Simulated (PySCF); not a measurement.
System: C$_{2}$H$_{8}$NSi (charge 0, doublet). It need not be the lowest isomer of its formula. SMILES: N(C)([SiH2])C
Coordinates optimised at B3LYP-D3(BJ)/def2-TZVP (unnamed code):
```xyz
12

Si    -0.7167    -0.8665    -0.8411
N      0.1075     0.2279     0.2171
C      0.6887     1.4674    -0.2603
H      0.2695     1.7357    -1.2297
H      0.4728     2.2820     0.4402
H      1.7791     1.3973    -0.3644
C      0.5980    -0.1837     1.5179
H      0.3796     0.5861     2.2666
H      0.1133    -1.1077     1.8324
H      1.6832    -0.3481     1.5152
H     -1.5228    -0.0226    -1.7723
H     -1.6144    -1.6893     0.0226
```
Charge 0, spin multiplicity 2.

Dispersion corrections to the total energy (kcal/mol) from the dftd3 and dftd4 libraries through PySCF: D3(BJ) without and D4 with the three-body term, each with the damping fitted for the functional named.

| functional | D3(BJ) | D4 |
|---|---|---|
| TPSS | [?] | -7.65 |
| revPBE | -14.81 | -18.71 |
| B3LYP | -10.10 | -9.08 |
| HSE06 | [?] | -4.39 |
| CAM-B3LYP | -4.54 | [?] |
| LC-wPBE | -5.47 | -6.26 |
| BHLYP | -7.87 | -6.56 |

### Question
Some entries are withheld; supply them.

### Answer

- TPSS, D3(BJ): -7.34
- HSE06, D3(BJ): -3.81
- CAM-B3LYP, D4: -4.76
